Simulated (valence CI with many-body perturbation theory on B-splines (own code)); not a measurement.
## E1 line list for At LIV

Level of theory: relativistic CI+MBPT: four valence electrons over a frozen Dirac-Fock core [Ar] 3d10, radial functions for each j: 11 s, 11 p, 10 d, 8 f, 5 g, 2 h, with the one-electron correlation potential Σ1 (screened to all orders), the two-electron term Σ2, the three-electron term Σ3, Breit, model QED; selected single and double excitations, second order for the rest, scaled by the run's own slope (own B-spline code, finite nucleus).

The last digits are not significant, and no measured levels were compared; by estimate large intervals hold to a few tenths of a per cent, small ones and those within an open d or f shell to about a per cent. Among the levels kept, up to 420 cm⁻¹ of a level comes from second order outside the variational space, and about a tenth of that is noise between levels of different J, which matters for small intervals.

Lines 151 to 200 of 576 in falling wavelength, among levels below 1028.3 eV, chosen from the strongest by gf and those to the six lowest levels. Wavelengths and rates use the calculated energies. Electric multipoles are in the length gauge, E1 and E2 with the static RPA response of the core. Weak lines are less certain than strong ones. Lines between different terms over intervals too small for the method are left out, as are lines whose strength nearly cancels. Where a level lies close to another of its J and parity, the split of strength between their lines is uncertain. The highest levels of a list are the least certain.

Levels are named by their leading jj configuration (3d3/2^4 stands for four electrons in 3d with j = 3/2), which in mixed levels can hold well under half, so a name can repeat and another be missing. Letters in brackets count levels of one name in rising energy.

| λ vac (nm) | Upper | Lower | A (s⁻¹) | S (a.u.) with core polarisation | S without |
| --- | --- | --- | --- | --- | --- |
| 5.186 | (4s 4p1/2 4d3/2 4d5/2) J=5 | (4s 4p1/2 4p3/2 4d3/2) J=4 | 1.22e+11 | 9.27e-02 | 9.73e-02 |
| 5.182 | (4s 4p1/2 4d3/2 4d5/2) J=3 [a] | (4s 4p1/2 4p3/2 4d3/2) J=3 [a] | 1.19e+11 | 5.73e-02 | 6.00e-02 |
| 5.176 | (4s 4p1/2 4p3/2 4f5/2) J=2 [d] | (4s 4p1/2 4p3/2 4d5/2) J=2 [a] | 8.72e+10 | 2.98e-02 | 3.13e-02 |
| 5.169 | (4s 4p1/2 4d5/2^2) J=0 | (4s 4p1/2 4p3/2 4d5/2) J=1 [b] | 5.76e+11 | 3.92e-02 | 4.11e-02 |
| 5.167 | (4s 4p1/2 4d3/2 4d5/2) J=3 [c] | (4s 4p1/2 4p3/2 4d3/2) J=2 [c] | 1.36e+11 | 6.51e-02 | 6.82e-02 |
| 5.165 | (4s 4p1/2 4p3/2 4f5/2) J=5 | (4s 4p1/2 4p3/2 4d5/2) J=4 [a] | 9.35e+10 | 6.99e-02 | 7.31e-02 |
| 5.158 | (4s 4p1/2 4p3/2 4f7/2) J=3 [d] | (4s 4p1/2 4p3/2 4d5/2) J=3 [b] | 1.40e+11 | 6.64e-02 | 6.96e-02 |
| 5.156 | (4s 4p1/2 4d3/2 4d5/2) J=1 [c] | (4s 4p1/2 4p3/2 4d3/2) J=1 [d] | 1.79e+11 | 3.64e-02 | 3.82e-02 |
| 5.155 | (4s^2 4d5/2^2) J=2 | (4s^2 4p3/2 4d5/2) J=3 | 1.45e+11 | 4.89e-02 | 5.13e-02 |
| 5.152 | (4s^2 4d5/2^2) J=4 | (4s^2 4p3/2 4d5/2) J=3 | 1.12e+12 | 6.81e-01 | 7.13e-01 |
| 5.149 | (4s 4p1/2 4p3/2 4f7/2) J=4 [c] | (4s 4p1/2 4p3/2 4d5/2) J=3 [a] | 6.00e+10 | 3.64e-02 | 3.80e-02 |
| 5.146 | (4s^2 4p1/2 4d5/2) J=2 | (4s^2 4p1/2 4p3/2) J=2 | 7.20e+10 | 2.42e-02 | 2.54e-02 |
| 5.146 | (4s 4p1/2 4d3/2 4d5/2) J=4 [a] | (4s 4p1/2 4p3/2 4d3/2) J=3 [a] | 1.62e+11 | 9.78e-02 | 1.03e-01 |
| 5.136 | (4s 4p1/2 4p3/2 4d5/2) J=2 [a] | (4s 4p1/2 4p3/2^2) J=2 [a] | 3.31e+11 | 1.11e-01 | 1.16e-01 |
| 5.134 | (4s 4p1/2 4d3/2 4d5/2) J=3 [c] | (4s 4p1/2 4p3/2 4d3/2) J=3 [b] | 6.32e+10 | 2.95e-02 | 3.09e-02 |
| 5.131 | (4s 4p1/2 4d5/2^2) J=3 | (4s 4p1/2 4p3/2 4d5/2) J=4 [c] | 6.33e+10 | 2.95e-02 | 3.10e-02 |
| 5.122 | (4s^2 4p1/2 4d5/2) J=3 | (4s^2 4p1/2 4p3/2) J=2 | 4.30e+11 | 2.00e-01 | 2.09e-01 |
| 5.120 | (4s^2 4d3/2 4d5/2) J=2 | (4s^2 4p3/2 4d3/2) J=1 | 1.48e+11 | 4.89e-02 | 5.14e-02 |
| 5.120 | (4s 4p1/2 4d5/2^2) J=2 [a] | (4s 4p1/2 4p3/2 4d5/2) J=3 [a] | 8.02e+10 | 2.66e-02 | 2.79e-02 |
| 5.119 | (4p1/2^2 4p3/2 4d5/2) J=1 | (4p1/2^2 4p3/2^2) J=0 | 4.44e+11 | 8.81e-02 | 9.24e-02 |
| 5.118 | (4s 4p1/2 4d3/2 4d5/2) J=4 [b] | (4s 4p1/2 4p3/2 4d3/2) J=4 | 6.25e+10 | 3.72e-02 | 3.90e-02 |
| 5.107 | (4s 4p1/2 4d3/2 4d5/2) J=3 [a] | (4s 4p1/2 4p3/2 4d3/2) J=2 [a] | 1.89e+11 | 8.72e-02 | 9.15e-02 |
| 5.102 | (4s 4p1/2 4d5/2^2) J=4 [a] | (4s 4p1/2 4p3/2 4d5/2) J=3 [b] | 2.96e+11 | 1.74e-01 | 1.83e-01 |
| 5.101 | (4s 4p1/2 4p3/2 4d5/2) J=0 | (4s 4p1/2 4p3/2^2) J=1 [b] | 5.73e+11 | 3.75e-02 | 3.94e-02 |
| 5.099 | (4s 4p1/2 4p3/2 4d5/2) J=3 [b] | (4s 4p1/2 4p3/2^2) J=3 | 2.54e+11 | 1.16e-01 | 1.22e-01 |
| 5.095 | (4s 4p1/2 4p3/2 4f7/2) J=4 [d] | (4s 4p1/2 4p3/2 4d5/2) J=3 [a] | 1.31e+11 | 7.70e-02 | 8.07e-02 |
| 5.093 | (4s 4p1/2 4d3/2 4d5/2) J=2 [c] | (4s 4p1/2 4p3/2 4d3/2) J=2 [c] | 7.88e+10 | 2.57e-02 | 2.69e-02 |
| 5.090 | (4s 4p1/2 4p3/2 4d5/2) J=2 [c] | (4s 4p1/2 4p3/2^2) J=1 [b] | 8.16e+10 | 2.66e-02 | 2.78e-02 |
| 5.088 | (4s 4p1/2 4d5/2^2) J=2 [b] | (4s 4p1/2 4p3/2 4d5/2) J=1 [b] | 1.49e+11 | 4.85e-02 | 5.09e-02 |
| 5.085 | (4s 4p1/2 4p3/2 4f5/2) J=3 [d] | (4s 4p1/2 4p3/2 4d5/2) J=3 [a] | 9.13e+10 | 4.15e-02 | 4.35e-02 |
| 5.083 | (4s 4p1/2 4p3/2 4f5/2) J=4 [c] | (4s 4p1/2 4p3/2 4d5/2) J=4 [a] | 1.16e+11 | 6.76e-02 | 7.10e-02 |
| 5.082 | (4s 4p1/2 4p3/2 4f5/2) J=2 [a] | (4s 4p1/2 4p3/2 4d3/2) J=2 [b] | 1.60e+11 | 5.19e-02 | 5.44e-02 |
| 5.082 | (4s^2 4d5/2^2) J=0 | (4s^2 4p3/2 4d5/2) J=1 | 1.08e+12 | 7.01e-02 | 7.35e-02 |
| 5.077 | (4s 4p1/2 4d3/2 4d5/2) J=2 [c] | (4s 4p1/2 4p3/2 4d3/2) J=1 [b] | 1.78e+11 | 5.76e-02 | 6.04e-02 |
| 5.073 | (4s^2 4d3/2 4d5/2) J=2 | (4s^2 4p3/2 4d3/2) J=2 | 2.66e+11 | 8.57e-02 | 8.98e-02 |
| 5.069 | (4s 4p1/2^2 4d5/2) J=3 | (4s 4p1/2^2 4p3/2) J=2 | 4.37e+11 | 1.97e-01 | 2.06e-01 |
| 5.066 | (4s 4p1/2 4d5/2^2) J=5 | (4s 4p1/2 4p3/2 4d5/2) J=4 [b] | 3.83e+11 | 2.70e-01 | 2.83e-01 |
| 5.060 | (4s 4p3/2^2 4d5/2) J=1 [b] | (4s 4p3/2^3) J=1 | 7.62e+11 | 1.46e-01 | 1.53e-01 |
| 5.053 | (4s 4p1/2 4p3/2 4d5/2) J=2 [c] | (4s 4p1/2 4p3/2^2) J=2 [b] | 1.12e+11 | 3.58e-02 | 3.76e-02 |
| 5.052 | (4s 4p1/2 4p3/2 4f7/2) J=3 [c] | (4s 4p1/2 4p3/2 4d5/2) J=2 [a] | 7.44e+10 | 3.31e-02 | 3.47e-02 |
| 5.051 | (4s 4p1/2 4d3/2 4d5/2) J=2 [a] | (4s 4p1/2 4p3/2 4d3/2) J=2 [a] | 2.47e+11 | 7.86e-02 | 8.24e-02 |
| 5.047 | (4s^2 4d3/2 4d5/2) J=1 | (4s^2 4p3/2 4d3/2) J=0 | 2.61e+11 | 4.96e-02 | 5.21e-02 |
| 5.045 | (4s^2 4d3/2 4d5/2) J=1 | (4s^2 4p3/2 4d3/2) J=1 | 2.82e+11 | 5.36e-02 | 5.62e-02 |
| 5.042 | (4s 4p1/2 4p3/2 4d5/2) J=4 [b] | (4s 4p1/2 4p3/2^2) J=3 | 3.20e+11 | 1.82e-01 | 1.91e-01 |
| 5.042 | (4s 4p1/2 4p3/2 4f7/2) J=3 [d] | (4s 4p1/2 4p3/2 4d5/2) J=3 [a] | 1.18e+11 | 5.23e-02 | 5.49e-02 |
| 5.041 | (4s 4p1/2 4p3/2 4d5/2) J=1 [c] | (4s 4p1/2 4p3/2^2) J=1 [a] | 5.67e+11 | 1.08e-01 | 1.13e-01 |
| 5.037 | (4s^2 4p1/2 4d5/2) J=2 | (4s^2 4p1/2 4p3/2) J=1 | 5.19e+11 | 1.64e-01 | 1.72e-01 |
| 5.037 | (4s 4p1/2 4d3/2 4d5/2) J=2 [a] | (4s 4p1/2 4p3/2 4d3/2) J=1 [a] | 2.02e+11 | 6.37e-02 | 6.68e-02 |
| 5.036 | (4s 4p1/2 4p3/2 4d5/2) J=2 [b] | (4s 4p1/2 4p3/2^2) J=3 | 1.36e+11 | 4.30e-02 | 4.52e-02 |
| 5.030 | (4s 4p1/2 4d5/2^2) J=4 [b] | (4s 4p1/2 4p3/2 4d5/2) J=4 [c] | 1.87e+11 | 1.06e-01 | 1.11e-01 |

Time and hardware: a run of the calculation behind this needed 2.8 min on one thread of Arm Neoverse V1. The host was shared, so the time is rough.
